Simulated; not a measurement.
`CC[O][GeH]([CH3])[F]` + H₂Se → `[CH3][GeH]([F])[SeH]` + `CCO`  (ligand exchange at a Ge–O bond)

Gas-phase electronic energies from the program, PBE0-D4/def2-TZVP geometries. CCSD(T)/CBS adds triple-zeta CCSD(T) − MP2 to the extrapolated MP2 energy (def2 sets, frozen cores). Functionals use def2-TZVPP. B3LYP here is the variant with VWN-RPA as its local correlation; programs differ in this. For Ge, Se outer-core shells are correlated without core-valence functions, which leaves a few kJ/mol of doubt a bond. Scalar relativity is left out up to krypton. Each species was taken in one conformer, which may not be the lowest.

`CC[O][GeH]([CH3])[F]`:

Cartesian coordinates in Å:
```
C 1.973 -1.726 0.072
C 0.958 -0.926 -0.705
O 0.146 -0.205 0.207
Ge -0.993 1.000 -0.387
C -1.898 1.741 1.140
F -2.167 0.148 -1.357
H 1.472 -2.421 0.749
H 2.610 -1.068 0.666
H 2.606 -2.302 -0.608
H 1.468 -0.237 -1.393
H 0.335 -1.592 -1.314
H -0.294 1.954 -1.373
H -2.685 2.423 0.817
H -2.341 0.929 1.716
H -1.190 2.281 1.770
```

H₂Se:

Z-matrix (Å, degrees):
```
Se
H 1 1.467
H 1 1.467 2 91.2
```

`[CH3][GeH]([F])[SeH]`:

Cartesian coordinates in Å:
```
C -1.137 0.453 -0.116
Ge 0.529 -0.157 0.657
F 0.224 -1.792 1.188
Se 2.300 -0.177 -0.873
H -1.037 1.484 -0.456
H -1.399 -0.181 -0.964
H -1.928 0.391 0.632
H 1.019 0.595 1.902
H 1.428 -0.617 -1.970
```

`CCO`:

Z-matrix (Å, degrees):
```
C
C 1 1.513
H 1 1.092 2 110.6
H 1 1.093 2 110.8 3 120.4
H 1 1.095 2 111.1 3 -120.1
O 2 1.413 1 112.9 3 56.8
H 2 1.099 1 110.2 3 -178.8
H 2 1.093 1 110.3 3 -60.9
H 6 0.961 2 108.2 1 58.8
```

```csv
level,ΔE (kJ/mol),difference from CCSD(T)/CBS
PBE-D4,-24.5,-10.2
r2SCAN-D4,-17.0,-2.7
PBE0-D4,-24.3,-10.0
B3LYP-D4,-15.7,-1.4
ωB97X-V,-11.9,2.4
ωB97M-V,-14.9,-0.6
B2PLYP,-13.3,1.0
PBE,-25.3,-11.0
r2SCAN,-17.8,-3.5
PBE0,-25.1,-10.8
B3LYP,-16.6,-2.3
HF/def2-TZVPP,-8.6,5.7
MP2/def2-TZVPP,-13.1,1.2
SCS-MP2/def2-TZVPP,-9.0,5.3
CCSD/def2-TZVPP,-9.7,4.6
CCSD(T)/def2-TZVPP,-10.0,4.3
HF/def2-QZVPP,-7.5,6.8
MP2/def2-QZVPP,-15.2,-0.9
SCS-MP2/def2-QZVPP,-10.8,3.5
HF/CBS(def2),-7.4,6.9
MP2/CBS(def2),-17.4,-3.1
CCSD/CBS(def2),-14.0,0.3
CCSD(T)/CBS,-14.3,0
```

Largest T1 diagnostic among the species: 0.011.

CCSD(T)/CBS has its own doubt, a few kJ/mol and more with outer-core shells, so smaller differences from it don't rank the levels.

Wall times of runs on species here (3 to 15 atoms): PBE-D4/def2-TZVPP single point (4 runs), 0.8 to 2.8 s each on 2 to 4 threads, plus one NVIDIA H100 GPU for one of the runs; wB97X-V/def2-TZVPP single point (4 runs), 1.3 to 9 s each on 2 to 4 threads, plus one NVIDIA H100 GPU for one of the runs; CCSD(T)/def2-QZVPP single point, 7.5 s on 2 threads; PBE0-D4/def2-TZVP vibrational analysis (3 runs), 4.5 s to 3 min each on 2 to 4 threads. They ran on AMD EPYC 7R13 or Arm Neoverse V1 (where recorded). Some hosts and some GPUs were shared, and the program was a development build.
